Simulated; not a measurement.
All-electron atom: Pu82+ in [Ne] 3s1 4s1 (not the ground configuration).

Method: scalar-relativistic Kohn-Sham, BLYP, spin-polarised, spherical densities, point nucleus; open shells are filled with parallel spins first (spin-orbit coupling, left out, can overturn this in heavy ions); computed with a radial shooting solver on a logarithmic mesh with Libxc functionals.

Energy parts (eV):
total: -537986.01
kinetic: 679272.97
electron-nucleus: -1245737.62
Hartree: 33896.01
exchange-correlation: -5417.38

Orbitals (lengths in bohr, moments of r in powers of bohr; <r^-3> diverges for s and p1/2; r(90%) holds 90 % of the orbital's charge):
\begin{tabular}{lrrrrrr}
orbital & occ. & eigenvalue (eV) & <r^-3> & r(90%) & <r^4> & <1/r> \\ \hline
1s up & 1 & -130861.4 & - & 0.0245 & 1.729e-07 & 128.2 \\
1s down & 1 & -130851.9 & - & 0.0245 & 1.729e-07 & 128.2 \\
2s up & 1 & -31082.90 & - & 0.0855 & 0.00002217 & 30.57 \\
2s down & 1 & -31073.72 & - & 0.0854 & 0.00002213 & 30.57 \\
2p up & 3 & -27046.32 & 53760 & 0.0835 & 0.00002017 & 25.16 \\
2p down & 3 & -27037.64 & 53780 & 0.0834 & 0.00002013 & 25.16 \\
3s up & 1 & -12715.15 & - & 0.194 & 0.0005973 & 12.19 \\
3s down & 0 & -12677.45 & - & 0.194 & 0.0005965 & 12.19 \\
3p up & 0 & -11550.16 & 15970 & 0.199 & 0.0006599 & 10.66 \\
3p down & 0 & -11513.13 & 15990 & 0.199 & 0.0006585 & 10.66 \\
3d up & 0 & -10822.33 & 1810 & 0.181 & 0.0004396 & 9.865 \\
3d down & 0 & -10790.62 & 1817 & 0.181 & 0.0004375 & 9.879 \\
4s up & 1 & -6811.743 & - & 0.349 & 0.006530 & 6.424 \\
4f up & 0 & -5906.871 & 233.4 & 0.307 & 0.003697 & 5.325 \\
5s up & 0 & -4215.395 & - & 0.551 & 0.04206 & 3.944 \\
\end{tabular}

The highest occupied level is 4s up at -6811.7 eV. The configuration is held as typed, so some empty levels lie below it. Spin moment in Bohr magnetons: 2.

The run behind this took 0.18 s of wall time on one thread (processor not recorded).
